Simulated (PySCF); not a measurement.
Isomers of C6H8S. Computed with PySCF, TDDFT B3LYP/def2-SVPD, vertical, gas phase, core orbitals frozen in the response. Geometries: PBE0-D3(BJ)/def2-SVP; one conformer of each isolated species. Triplets are in the Tamm–Dancoff approximation.

A. `C(=C)SCC#CC`
B. `C#C[C@@H]1CCSC1`
C. `Cc1ccsc1C`

Lowest singlet levels (six at most, fewer where fewer were computed) with oscillator strengths:

1. 5.02 eV (f 0.000); 5.49 eV (f 0.008); 6.01 eV (f 0.016); 6.12 eV (f 0.022); 6.20 eV (f 0.004); 6.32 eV (f 0.008); T1 4.62 eV
2. 4.86 eV (f 0.018); 5.31 eV (f 0.153); 5.60 eV (f 0.014); 5.76 eV (f 0.013); 5.92 eV (f 0.002); 6.06 eV (f 0.004)
3. 5.40 eV (f 0.042); 5.44 eV (f 0.055); 5.69 eV (f 0.066); 5.83 eV (f 0.013); 5.89 eV (f 0.001); 6.33 eV (f 0.002)

Question: Which spectrum belongs to which structure?

Answer: 1 = B, 2 = A, 3 = C.
- A: S1 at 4.86 eV, HOMO→LUMO+1 (49%), HOMO→LUMO (46%); Löwdin shares by element: HOMO sulfur 50%, carbon 42% or more; LUMO carbon 61% or more, sulfur 18% (atoms not listed hold the other 21%); HOMO -6.05 and LUMO -0.33 eV.
- B: S1 at 5.02 eV, HOMO→LUMO (86%), HOMO→LUMO+1 (9%); Löwdin shares by element: HOMO sulfur 70%, carbon 20% or more; LUMO sulfur 42%, carbon 29% or more (atoms not listed hold the other 29%); HOMO -6.16 and LUMO 0.05 eV.
- C: S1 at 5.40 eV, HOMO→LUMO+1 (50%), HOMO→LUMO (41%); Löwdin shares by element: HOMO carbon 77% or more (atoms not listed hold the other 23%); LUMO carbon 55% or more, sulfur 22% (atoms not listed hold the other 23%); HOMO -6.17 and LUMO -0.39 eV.

Cost: 3 timed runs behind this (TDDFT B3LYP/def2-SVPD; inputs of 15 atoms) took 68 to 84 s of wall time each, on one thread of Intel Xeon at 2.5 GHz (where recorded). Some hosts were shared with other jobs, which can slow a run.
